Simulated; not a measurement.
Spin states of [Ge3H7]+, started from a rough xTB geometry. Each multiplicity (1, 3) was relaxed separately from this start (or a copy with other small noise):

```xyz
10

Ge     2.3780     0.3273     0.2146
Ge     0.0231    -0.3090    -0.3255
Ge    -2.4217    -0.0569     0.2113
H      3.1209    -1.0067     0.4546
H      2.3325     1.2348     1.3461
H      2.9070     0.9914    -1.0411
H      0.1259    -1.2238    -1.6612
H     -3.0181    -1.3697     0.1104
H     -2.9385     0.8485    -0.8789
H     -2.5090     0.5641     1.5696
```

Charge 1. Energies are electronic, without zero-point terms. Only these multiplicities were tried. The multiplicity alone is fixed; the spatial state is the one that the search reached.

Task: What spin state does PBE/def2-TZVP (unrestricted) prefer here?

Result: Singlet < triplet. The singlet lies lowest; the triplet follows 35.9 kcal/mol above it.

| state | ΔE (kcal/mol) | <S²> | point group | bonding | Hessian |
|---|---|---|---|---|---|
| singlet | 0.0 | 0.00 | C1 | same bonds | very flat minimum (lowest mode 13 cm⁻¹; its symmetry is not resolved) |
| triplet | 35.9 | 2.00 | Cs | same bonds | minimum |

- singlet: Bond lengths (Å): Ge1–Ge2 2.470, Ge1–H4 1.542, Ge1–H5 1.534, Ge1–H6 1.541, Ge2–Ge3 2.470, Ge2–H7 1.559, Ge3–H8 1.539, Ge3–H9 1.544 (the first ones only); angles (°): Ge2–Ge1–H4 102.4, Ge2–Ge1–H5 107.7, Ge2–Ge1–H6 103.0, H4–Ge1–H5 114.6, H4–Ge1–H6 112.5, H5–Ge1–H6 114.9, Ge1–Ge2–Ge3 133.6, Ge1–Ge2–H7 113.0 (the first ones only).
- triplet: Bonds (Å): Ge1–Ge2 2.607, Ge1–H4 1.538, Ge1–H5 1.535, Ge1–H6 1.545, Ge2–Ge3 2.605, Ge2–H7 1.563, Ge3–H8 1.545, Ge3–H9 1.535 (the first ones only); angles (°): Ge2–Ge1–H4 106.6, Ge2–Ge1–H5 105.1, Ge2–Ge1–H6 93.7, H4–Ge1–H5 116.2, H4–Ge1–H6 115.6, H5–Ge1–H6 115.9, Ge1–Ge2–Ge3 90.2, Ge1–Ge2–H7 112.1 (the first ones only).
